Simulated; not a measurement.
Job for Al(H)3(NH3) (AlH6N), SMILES N.[AlH3] (of its parts, which are bonded in the computed structure), neutral, multiplicity 1, PBE0-D3(BJ)/def2-TZVP.

Input:
```yaml
crystal:
  periodic: [false, false, false]
  atoms:
    - {symbol: Al, position_ang: [-0.86971083, -0.15245312, 0.62560552]}
    - {symbol: H, position_ang: [-0.13082117, -0.81828042, 1.84096612]}
    - {symbol: H, position_ang: [-1.30747710, 1.34969924, 0.75577825]}
    - {symbol: H, position_ang: [-1.67884793, -1.08049230, -0.34876519]}
    - {symbol: N, position_ang: [0.77557313, 0.13714831, -0.56675179]}
    - {symbol: H, position_ang: [0.51731961, 0.57853020, -1.44644071]}
    - {symbol: H, position_ang: [1.22313474, -0.75237001, -0.77595648]}
    - {symbol: H, position_ang: [1.45512948, 0.73291815, -0.09903566]}
basis:
  gaussian:
    orbitals: def2-TZVP
hamiltonian:
  xc: pbe0
  dispersion: d3bj
relax: {f_tol: 0.002, max_steps: 200}
```

Output:

```
WARN dft: RAYON_NUM_THREADS=1 ignored (pool sized by the plan → 1); use --threads N
Functional definition: PBE0
integrals: 0.03 GiB planned
698 factors; their error is unknown
mean field: 0.27 GiB planned
mean field evaluation 1: about -8176.3858 eV, gradient 4.9e1 eV
mean field evaluation 2: about -8173.9931 eV, gradient 5.8e1 eV
mean field evaluation 4: about -8180.8103 eV, gradient 3.2e-1 eV
mean field evaluation 8: about -8180.8201 eV, gradient 1.1e-2 eV
mean field -8180.82005236 eV, -300.6395917653 hartree, gradient 3.9e-5 eV, S^2 0.000000; 0 other end points of the search recorded, 0 dependent functions left out
the calculation of the forces begins
reference -8180.82008576 eV, -300.6395929926 hartree; 13, 13 occupied and 91, 91 virtual orbitals, 698 factors
relax step   1: F+E_penalty+E_count = -8180.91088281 eV  Δ(F+E_penalty+E_count) = +0.000e0 eV  max|allowed force component| = 4.113e-1 eV/Å  Δτ_max = 0.0000 Å  (22 SCF iters, accepted)
these checks for a lower state are left out or cut short: starts, cluster_reference, orbital_swaps, neighbouring_geometries, increment
integrals: 0.03 GiB planned
698 factors; their error is unknown
mean field: 0.27 GiB planned
mean field evaluation 16: about -8180.8478 eV, gradient 2.3e-1 eV
mean field -8180.84789105 eV, -300.6406148180 hartree, gradient 6.8e-6 eV, S^2 0.000000; 0 other end points of the search recorded, 0 dependent functions left out
the calculation of the forces begins
reference -8180.84792467 eV, -300.6406160538 hartree; 13, 13 occupied and 91, 91 virtual orbitals, 698 factors
relax step   2: F+E_penalty+E_count = -8180.93783225 eV  Δ(F+E_penalty+E_count) = -2.695e-2 eV  max|allowed force component| = 7.628e-2 eV/Å  Δτ_max = 0.0508 Å  (27 SCF iters, accepted)
these checks for a lower state are left out or cut short: starts, cluster_reference, orbital_swaps, neighbouring_geometries, increment
integrals: 0.03 GiB planned
698 factors; their error is unknown
mean field: 0.27 GiB planned
mean field -8180.84975436 eV, -300.6406832937 hartree, gradient 6.8e-6 eV, S^2 0.000000; 0 other end points of the search recorded, 0 dependent functions left out
the calculation of the forces begins
reference -8180.84978794 eV, -300.6406845275 hartree; 13, 13 occupied and 91, 91 virtual orbitals, 698 factors
relax step   3: F+E_penalty+E_count = -8180.93984215 eV  Δ(F+E_penalty+E_count) = -2.010e-3 eV  max|allowed force component| = 6.059e-3 eV/Å  Δτ_max = 0.0177 Å  (28 SCF iters, accepted)
these checks for a lower state are left out or cut short: starts, cluster_reference, orbital_swaps, neighbouring_geometries, increment
integrals: 0.03 GiB planned
698 factors; their error is unknown
mean field: 0.27 GiB planned
mean field evaluation 32: about -8180.8498 eV, gradient 1.0e-5 eV
mean field -8180.84979482 eV, -300.6406847803 hartree, gradient 1.0e-5 eV, S^2 0.000000; 0 other end points of the search recorded, 0 dependent functions left out
the calculation of the forces begins
reference -8180.84982839 eV, -300.6406860143 hartree; 13, 13 occupied and 91, 91 virtual orbitals, 698 factors
relax step   4: F+E_penalty+E_count = -8180.93986327 eV  Δ(F+E_penalty+E_count) = -2.113e-5 eV  max|allowed force component| = 3.277e-3 eV/Å  Δτ_max = 0.0023 Å  (20 SCF iters, accepted)
these checks for a lower state are left out or cut short: starts, cluster_reference, orbital_swaps, neighbouring_geometries, increment
integrals: 0.03 GiB planned
698 factors; their error is unknown
mean field: 0.27 GiB planned
mean field -8180.84980848 eV, -300.6406852827 hartree, gradient 1.6e-5 eV, S^2 0.000000; 0 other end points of the search recorded, 0 dependent functions left out
the calculation of the forces begins
reference -8180.84984206 eV, -300.6406865166 hartree; 13, 13 occupied and 91, 91 virtual orbitals, 698 factors
relax step   5: F+E_penalty+E_count = -8180.93986965 eV  Δ(F+E_penalty+E_count) = -6.378e-6 eV  max|allowed force component| = 9.103e-4 eV/Å  Δτ_max = 0.0021 Å  (19 SCF iters, accepted)
integrals: 0.03 GiB planned
698 factors; their error is unknown
mean field: 0.27 GiB planned
mean field -8180.84980848 eV, -300.6406852827 hartree, gradient 1.6e-5 eV, S^2 0.000000; 1 other end points of the search recorded, 0 dependent functions left out
the calculation of the forces begins
reference -8180.84984206 eV, -300.6406865166 hartree; 13, 13 occupied and 91, 91 virtual orbitals, 698 factors
Total energy: -8180.93990323 eV, -300.6439962035 hartree
Atom 0 at    -0.860087    -0.151399     0.619573 Å, force    -0.000154    -0.000131     0.000288 eV/Å
Atom 1 at    -0.146607    -0.834933     1.882049 Å, force    -0.000190    -0.000060     0.000142 eV/Å
Atom 2 at    -1.337047     1.371283     0.774572 Å, force     0.000081     0.000038    -0.000043 eV/Å
Atom 3 at    -1.716346    -1.099591    -0.348847 Å, force     0.000002     0.000028    -0.000059 eV/Å
Atom 4 at     0.792329     0.138945    -0.577125 Å, force     0.000897     0.000168    -0.000910 eV/Å
Atom 5 at     0.533639     0.578598    -1.454404 Å, force    -0.000108    -0.000290     0.000583 eV/Å
Atom 6 at     1.245097    -0.743450    -0.792092 Å, force    -0.000211     0.000382     0.000129 eV/Å
Atom 7 at     1.473322     0.735247    -0.118326 Å, force    -0.000318    -0.000135    -0.000129 eV/Å
Dipole moment:     0.914196     0.160658    -0.662114 e Å
```

The run converged.
